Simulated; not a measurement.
Results of a calculation; reference values are marked as such.
Correlation energies from several functionals, in hartree. Species: Rg [Rn] 5f14 6d10 7s1; Tl3+ [Xe] 4f14 5d10; La3+ [Xe]; Cs [Xe] 6s1. Level of theory: non-relativistic Kohn-Sham, exchange-only B88, spin-polarised, spherical densities, point nucleus (a radial shooting solver on a logarithmic mesh with Libxc functionals). Every spin shell is full or empty, so the densities are truly spherical. Functionals are evaluated on that one density, not self-consistently.

functional       Rg     Tl3+     La3+       Cs
PW92        -12.083  -8.3059  -5.3504  -5.2559
VWN5        -12.129  -8.3399  -5.3732  -5.2783
PZ          -12.100  -8.3127  -5.3513  -5.2566
Wigner      -6.0188  -4.2506  -2.9081  -2.9006
Chachiyo    -11.964  -8.2171  -5.2838  -5.1886
PBEsol      -8.1591  -5.4684  -3.3890  -3.3387
LYP         -6.1959  -4.3061  -2.8128  -2.7790
P86         -8.2080  -5.4867  -3.4042  -3.3542
PW91        -7.8450  -5.2487  -3.2431  -3.1888
AM05        -11.465  -7.8338  -4.9953  -4.9023
revTPSS     -7.3894  -4.9274  -3.0348  -2.9895
Tao-Mo      -7.2174  -4.7847  -2.9040  -2.8548

Timing: 4 timed runs behind this took 0.2 to 0.34 s of wall time each, on one thread of Intel Xeon Platinum 8488C. The hosts were shared with other jobs, which can slow a run.
